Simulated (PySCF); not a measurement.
CH$_{8}$AlP, singlet, at a GFN2-xTB geometry (such geometries of metal compounds can be far from the true shape). Base run: PBE/6-31+G* (PySCF).

PySCF was given this input:
```python
from pyscf import gto, scf, dft, solvent

mol = gto.M(
    atom='''
Al   -0.63182231   -0.18997562    0.81072501
H     0.24253712   -1.40285027    1.32107004
H    -2.00197296   -0.64355305    0.20681078
C    -0.28056921    1.65828207    1.45956267
H    -1.21019449    2.19408379    1.68884174
H     0.26799510    2.29616260    0.75431857
H     0.30662241    1.66198188    2.38688122
P     0.61655423   -0.56779514   -1.35540810
H     1.94500519   -0.84609973   -1.08758871
H     0.82955223   -0.32844541   -2.70623215
H     0.26924729   -1.89436202   -1.52978110
''',
    basis='6-31+g*',
    verbose=4,
)

mf = dft.RKS(mol)
mf.xc = 'pbe'
mf.kernel()
```

Base: dipole (D) 3.29; HOMO-LUMO gap (eV) 4.86.

A changed run: ΔE vs base (kcal/mol) -3.60; dipole (D) 4.18; HOMO-LUMO gap (eV) 5.21.

Q: Which change was made?
A) model = IEF-PCM; solvent = methanol; vdw_scale = 1.4
B) model = IEF-PCM; solvent = methanol; r_probe = 0.5
C) model = IEF-PCM; solvent = dichloromethane
D) model = COSMO; solvent = methanol
E) model = IEF-PCM; solvent = tetrahydrofuran

A: A, model = IEF-PCM; solvent = methanol; vdw_scale = 1.4

The base is the gas phase, so ΔE is the electrostatic part of solvation at a fixed geometry, without cavity and dispersion terms.
